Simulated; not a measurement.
The numbers below are computed, except where a source is named.
Question: These are the eigenvalues of the occupied orbitals of an atom or ion with whole-number occupations (Ry). Level of theory: Dirac Kohn-Sham, BLYP, spin-unpolarised, spherical densities, finite nucleus; Fermi nuclear charge, rms radius of each element as measured or else 0.836 A^(1/3) + 0.57 fm (a radial shooting solver on a logarithmic mesh with Libxc functionals).

1s1/2: -10448.13
2s1/2: -2016.398
2p1/2: -1953.278
2p3/2: -1523.495
3s1/2: -522.3932
3p1/2: -492.7963
3p3/2: -391.6289
3d3/2: -344.9230
3d5/2: -325.4819
4s1/2: -139.5124
4p1/2: -125.6802
4p3/2: -98.21775
4d3/2: -76.34109
4d5/2: -71.46544
4f5/2: -42.63246
4f7/2: -41.27833
5s1/2: -32.33020
5p1/2: -26.60024
5p3/2: -19.48220
5d3/2: -11.08722
5d5/2: -10.03538
6s1/2: -4.85396
6p1/2: -3.15679
6p3/2: -2.08353
5f5/2: -0.91554
5f7/2: -0.77185
7s1/2: -0.70788

Which element is it, and in what charge state? The configuration may be excited. Open shells, if any, fill j = l - 1/2 first.

Answer: Z = 100, fermium, charge +1: Fm+ in [Rn] 5f12 7s1. The list shows which subshells hold electrons but not how many an open one holds; the 1s level, -5224.1 hartree, gives Z - s = 102.2 by -(Z - s)^2/2, which with screening and relativity narrows Z to a few neighbours, and the depths of the outer levels then fix element, charge and occupations together.

The calculation behind this needed 0.21 s (wall time) on one thread (processor not recorded).
